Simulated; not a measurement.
Results of a calculation; reference values are marked as such.
Ac LXXX, 10 electrons, occupied as [Ne].

Level of theory: scalar-relativistic Kohn-Sham, SCAN, spin-polarised, spherical densities, finite nucleus; meta-GGA in the generalised Kohn-Sham scheme; Fermi nuclear charge, rms radius 5.6697 fm (a radial shooting solver on a logarithmic mesh with Libxc functionals).

Energy parts (eV):
| part | energy |
|---|---|
| total | -456079.05 |
| kinetic | 557077.32 |
| electron-nucleus | -1036028.55 |
| Hartree | 27643.24 |
| exchange-correlation | -4771.05 |

Orbitals (lengths in bohr, moments of r in powers of bohr):
[
 {"orbital": "1s", "occ.": "2", "eigenvalue (eV)": "-115105.6", "<r^4>": "2.323e-07", "<r>": "0.01432"},
 {"orbital": "2s", "occ.": "2", "eigenvalue (eV)": "-27348.56", "<r^4>": "0.00003019", "<r>": "0.05936"},
 {"orbital": "2p", "occ.": "6", "eigenvalue (eV)": "-24219.61", "<r^4>": "0.00002593", "<r>": "0.05459"}
]

The highest occupied level is 2p at -24220 eV. Summed over all electrons, <r^2> = 0.03075 bohr^2, which gives a Langevin (diamagnetic) susceptibility term of -0.0244 x 10^-6 cm^3/mol. The electron density at the nucleus is 5.124e+06 e/bohr^3 (large components only). The density falls to 0.001 e/bohr^3 at r = 0.26 bohr.

Empty levels of this run are not shown, since the potential may be unsettled where no density lies.

Cost: the calculation behind this needed 0.08 s (wall time) on one thread (processor not recorded).
